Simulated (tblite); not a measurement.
Species: C₆H₇O (doublet state).
Atom-mapped SMILES: `[CH3:1][C@H:2]1[CH:3]=[CH:4][CH:5][C:6]1=[O:7]` (hydrogens: H8, H9, H10 on C1; H11 on C2; H12 on C3; H13 on C4; H14 on C5)
Bond orders are those of one Lewis drawing.

Computed with GFN2-xTB (tblite), gas phase: L-BFGS steps from a force-field or distance-geometry start until the largest atomic force falls under 0.01 eV/Å.

Step 42: E = -555.3263 eV
```
atom  x, y, z in Å  |  force x, y, z in eV/Å
C1      1.7411   -0.2675    0.3556    0.015  -0.017   0.040
C2      0.5277    0.3011   -0.3894    0.010  -0.020  -0.001
C3     -0.3769   -0.7117   -1.0024   -0.026   0.041   0.024
C4     -1.6435   -0.5979   -0.4845    0.041   0.007   0.048
C5     -1.6947    0.4089    0.4794    0.039   0.030   0.009
C6     -0.3999    1.0316    0.5937    0.038   0.014   0.053
O7     -0.0580    1.9468    1.3208   -0.054  -0.017   0.002
H8      1.4379   -1.1068    0.9776   -0.005  -0.033  -0.030
H9      2.5267   -0.5925   -0.3242   -0.098  -0.002  -0.015
H10     2.1388    0.5052    1.0112    0.026   0.018  -0.068
H11     0.8809    1.0195   -1.1381    0.008  -0.038  -0.007
H12    -0.0516   -1.4329   -1.7341   -0.027   0.069   0.047
H13    -2.4913   -1.1995   -0.7704    0.071  -0.023   0.008
H14    -2.5378    0.6952    1.0825   -0.039  -0.028  -0.111
```

Step 43: E = -555.3278 eV
```
atom  x, y, z in Å  |  force x, y, z in eV/Å
C1      1.7410   -0.2676    0.3576   -0.059   0.002  -0.001
C2      0.5285    0.3022   -0.3894    0.007   0.014   0.013
C3     -0.3760   -0.7103   -1.0040   -0.003   0.067   0.025
C4     -1.6414   -0.5994   -0.4836    0.030  -0.008   0.038
C5     -1.6938    0.4073    0.4801    0.043   0.016   0.001
C6     -0.4010    1.0335    0.5937    0.051  -0.052   0.015
O7     -0.0624    1.9478    1.3222   -0.025   0.023   0.020
H8      1.4275   -1.0967    0.9859    0.010  -0.062   0.017
H9      2.5181   -0.6085   -0.3220   -0.063  -0.010  -0.037
H10     2.1481    0.5090    1.0012    0.031   0.021  -0.043
H11     0.8844    1.0199   -1.1370    0.006  -0.032  -0.016
H12    -0.0515   -1.4242   -1.7430   -0.027   0.059   0.054
H13    -2.4869   -1.2041   -0.7696    0.064  -0.015   0.013
H14    -2.5352    0.6905    1.0856   -0.065  -0.023  -0.099
```

Step 44: E = -555.3276 eV
```
atom  x, y, z in Å  |  force x, y, z in eV/Å
C1      1.7354   -0.2682    0.3651   -0.040  -0.093   0.000
C2      0.5308    0.3079   -0.3929    0.007   0.056   0.043
C3     -0.3730   -0.7008   -1.0152    0.026   0.085   0.030
C4     -1.6340   -0.6057   -0.4810    0.039  -0.007   0.008
C5     -1.6882    0.3960    0.4882    0.058  -0.032  -0.041
C6     -0.4013    1.0351    0.5932    0.050  -0.071  -0.010
O7     -0.0720    1.9543    1.3193    0.011   0.031   0.016
H8      1.3896   -1.0642    1.0304    0.148   0.122  -0.083
H9      2.4906   -0.6698   -0.3164   -0.186   0.076   0.121
H10     2.1768    0.5296    0.9667   -0.029  -0.162  -0.103
H11     0.8969    1.0263   -1.1347    0.004  -0.036  -0.025
H12    -0.0511   -1.3930   -1.7767   -0.041   0.056   0.089
H13    -2.4745   -1.2162   -0.7691    0.047  -0.008   0.027
H14    -2.5266    0.6681    1.1007   -0.095  -0.016  -0.071
```

Step 45: E = -555.3310 eV
```
atom  x, y, z in Å  |  force x, y, z in eV/Å
C1      1.7395   -0.2687    0.3641   -0.183   0.013  -0.110
C2      0.5311    0.3043   -0.3872   -0.023   0.113   0.062
C3     -0.3736   -0.7035   -1.0074    0.037   0.126   0.091
C4     -1.6342   -0.6050   -0.4767    0.014  -0.014  -0.010
C5     -1.6893    0.4021    0.4861    0.029  -0.073  -0.063
C6     -0.4012    1.0354    0.5983    0.038  -0.060  -0.041
O7     -0.0761    1.9548    1.3261    0.048   0.020   0.004
H8      1.4050   -1.0746    1.0072    0.045  -0.078   0.140
H9      2.4903   -0.6495   -0.3181    0.050  -0.044  -0.102
H10     2.1750    0.5198    0.9701    0.031   0.003   0.041
H11     0.8949    1.0170   -1.1341    0.002   0.015  -0.031
H12    -0.0545   -1.3948   -1.7652    0.010  -0.035  -0.004
H13    -2.4716   -1.2179   -0.7672    0.019   0.001   0.034
H14    -2.5359    0.6800    1.0818   -0.117   0.012  -0.012
```

Problem. Estimate the geometry and energy of step 46. (The exact step hangs on the optimiser's Hessian estimate; all steps are aligned on step 45, rigid shifts and turns removed.)

Solution. E = -555.3326 eV, largest force 0.102 eV/Å
```
atom  x, y, z in Å  |  force x, y, z in eV/Å
C1      1.7369   -0.2687    0.3628   -0.088  -0.015  -0.050
C2      0.5307    0.3065   -0.3881   -0.013   0.070   0.034
C3     -0.3733   -0.7013   -1.0080    0.027   0.070   0.052
C4     -1.6343   -0.6049   -0.4780    0.011  -0.008   0.001
C5     -1.6884    0.4004    0.4862   -0.009  -0.022  -0.011
C6     -0.3998    1.0344    0.5978   -0.001  -0.035  -0.022
O7     -0.0737    1.9542    1.3248    0.035   0.021   0.013
H8      1.4057   -1.0758    1.0100    0.043  -0.030   0.074
H9      2.4917   -0.6489   -0.3186   -0.003  -0.026  -0.067
H10     2.1730    0.5192    0.9715    0.017  -0.018   0.010
H11     0.8938    1.0191   -1.1354    0.009   0.014  -0.022
H12    -0.0537   -1.3970   -1.7626    0.010  -0.013   0.004
H13    -2.4729   -1.2168   -0.7674    0.030  -0.003   0.028
H14    -2.5363    0.6791    1.0828   -0.068  -0.005  -0.044
```

The energy changes by -0.0016 eV. The first-order estimate −F·Δx gives -0.0022 eV and the mean of the old and new forces, exact on a quadratic surface, -0.0016 eV. The step makes an angle of 54° with the force vector and moves no atom by more than 0.003 Å.

What follows is the cost of the whole relaxation. Hardware: one thread, Arm Neoverse V2 (aarch64), no GPU, shared host with 96 logical CPUs at a one-minute load of 42. Cost: 0.34 s wall.
